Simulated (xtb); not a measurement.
Someone meant to run GFN2-xTB run with xtb on C$_{3}$H$_{3}$N$_{2}$ (SMILES [c]1c[nH]cn1), doublet, geometry from GFN2-xTB, atoms displaced at random by about 0.06 Å a coordinate.

The xtb input:
```
$ xtb mol.xyz --gfn 2 --chrg 0 --uhf 1 --ohess --alpb dmmso --json

# file mol.xyz
8

C      0.65716931    -1.11273180     0.06419415
C      1.17946999     0.26286901     0.00931671
N      0.02208636     1.02601308     0.04460695
C     -1.05503135     0.22406397    -0.01844876
N     -0.71729736    -1.04061539    -0.02224863
H      2.21066326     0.56757654     0.01407143
H      0.05948330     2.19500296     0.01921522
H     -2.04960740     0.64281393     0.09381504
```

Output, abridged:

```
   ID    Z sym.   atoms
    1    6 C      1, 2, 4
    2    7 N      3, 5
    3    1 H      6-8

           -------------------------------------------------
          |                Calculation Setup                |
           -------------------------------------------------

########################################################################
[ERROR] Program stopped due to fatal error
-2- Could not setup defaults
-1- solv_model_loadInternalParam: solvent: 'dmmso' is not parametrized
########################################################################
```

Task: What went wrong, and how is it mended?

Result: The solvent name is misspelt. The program stops before any SCF cycle: `-1- solv_model_loadInternalParam: solvent: 'dmmso' is not parametrized`. Mend: a solvent from the ALPB list, or none as in the mended run.
```diff
-$ xtb mol.xyz --gfn 2 --chrg 0 --uhf 1 --ohess --alpb dmmso --json
+$ xtb mol.xyz --gfn 2 --chrg 0 --uhf 1 --ohess --json
```
The mended run converges to -13.67886 Eh.
